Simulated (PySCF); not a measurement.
Species: trans-PdMe(PF3)2Cl, CH3ClF6P2Pd (singlet state).
Bonds: Pd1–C2, Pd1–P6, Pd1–Cl10, Pd1–P11, P6–F7, P6–F8, P6–F9, P11–F12, P11–F13, P11–F14. Hydrogens: H3, H4, H5 on C2.

Level of theory: PySCF, PBE0-D3(BJ)/def2-SVP geometry optimisation, gas phase, def2 core potentials past Kr.

(1) What internal coordinates does the optimisation give?

Results:

(1) 
```tsv
bond	length (pm)
Pd1–C2	206.0
Pd1–P6	222.5
Pd1–Cl10	236.5
Pd1–P11	223.9
C2–H3, C2–H4, C2–H5	109.9
P6–F7 and 4 like bonds	157.2
P11–F14	158.3
```

Bonds in one row agree within 1 pm and their mean is given. A selection of angles:
```tsv
angle	degrees
C2–Pd1–P6	89.8
C2–Pd1–Cl10	175.6
C2–Pd1–P11	94.5
P6–Pd1–Cl10	94.4
P6–Pd1–P11	173.9
Cl10–Pd1–P11	81.5
Pd1–C2–H3	110.6
Pd1–C2–H5	106.8
H3–C2–H4	108.5
Pd1–P6–F7	115.6
Pd1–P6–F8	119.3
F7–P6–F8	99.6
Pd1–P11–F12	117.7
Pd1–P11–F14	120.6
F13–P11–F14	98.3
```

Dihedral angles: C2–Pd1–P6–F7 -95° (anticlinal); C2–Pd1–P11–F12 -116° (anticlinal). The mirror-image conformer, all signs reversed, is as good.

Pd1 (palladium bonded to C, Cl and 2 P) is square planar (angles from 81.5° to 175.6°). P6 (phosphorus bonded to 3 F and Pd) is distorted tetrahedral (angles from 98.8° to 120.5°). Of the pairs four or more bonds apart, H3···F14 is among the closest relative to their van der Waals radii: 2.54 Å, 95 % of the sum of Bondi's values.

Point group: C1 (no symmetry element, even within 0.4 Å). PBE0-D3(BJ)/def2-SVP frequencies: not computed here.

Time and hardware: the PBE0-D3(BJ)/def2-SVP geometry optimisation behind this (14 atoms in its input) took 7.1 min of wall time on one thread of Arm Neoverse V1, with a peak memory of 1.1 GiB. The host was shared with other jobs.
